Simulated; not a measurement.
Reactions of `[OH][In]([F])[F]`.

Isolated molecules relaxed with PBE0-D4/def2-TZVP; ΔE leaves out vibrations. CBS: MP2 limit from def2 TZ/QZ plus the TZ coupled-cluster correction, frozen cores. This one scheme is used for every species. DFT in def2-TZVPP. Elements past krypton have def2 core potentials. For In outer-core shells are correlated without core-valence functions, which leaves a few kJ/mol of doubt a bond. Each species was taken in one conformer, which may not be the lowest.

```tsv
reaction	CCSD(T)/CBS(def2) (kJ/mol)
`[OH][In]([F])[F]` + `CF` → `[OH][In]([F])[CH2]F` + H–F	?
`[OH][In]([F])[F]` + CH₃OH → `C[O][In]([F])[F]` + H₂O	4
`[OH][In]([F])[F]` + `CCO` → `CC[O][In]([F])[F]` + H₂O	-6
`[OH][In]([F])[F]` + CH₃SH → `C[S][In]([F])[F]` + H₂O	-72
```

(1) Fill in the missing values. (Best estimate.)

Largest T1 diagnostic: 0.018, for `[OH][In]([F])[F]`.

## Answers

(1) The calculation gave: `[OH][In]([F])[F]` + `CF` → `[OH][In]([F])[CH2]F` + H–F: +69.9 kJ/mol.

Wall-clock times of runs on species here: PBE0-D4/def2-TZVP vibrational analysis (10 runs), 0.8 s to 3.6 min each. They ran on 2 to 4 threads of various Arm Neoverse and Intel Xeon processors (where recorded). Some shared hosts; development build.
